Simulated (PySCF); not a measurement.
The aim was a calculation of C3H3 (SMILES [C-]#CC), charge -1, singlet, geometry from GFN2-xTB with HF/6-31+G*, IEF-PCM(water) (PySCF).

Here is a job for PySCF.
```python
from pyscf import gto, scf, solvent

mol = gto.M(
    atom='''
C     0.001792   -0.000830    0.348052
C     0.008117   -0.003758    1.576479
C    -0.005887    0.002725   -1.143303
H     0.039631    1.028479   -1.560260
H     0.855571   -0.549931   -1.568224
H    -0.919337   -0.467375   -1.558888
''',
    basis='6-31+g*',
    charge=-1,
    spin=0,
    verbose=3,
)

mf = scf.RHF(mol)
mf.PCM()
mf.kernel()
```

What the program printed (banner, timings and long lists left out):

```
converged SCF energy = -115.24501412591
```

Find the mistake and give the fix.

mf.PCM() returns a new object, which wasn't kept. The run ends without an error, but with the wrong result: -115.24501 Eh against -115.35914 Eh for the correct input (71.6 kcal/mol). Mend: mf = mf.PCM().
```diff
 mf = scf.RHF(mol)
-mf.PCM()
+mf = mf.PCM()
+mf.with_solvent.method = 'IEF-PCM'
+mf.with_solvent.eps = 78.3553
 mf.kernel()
```
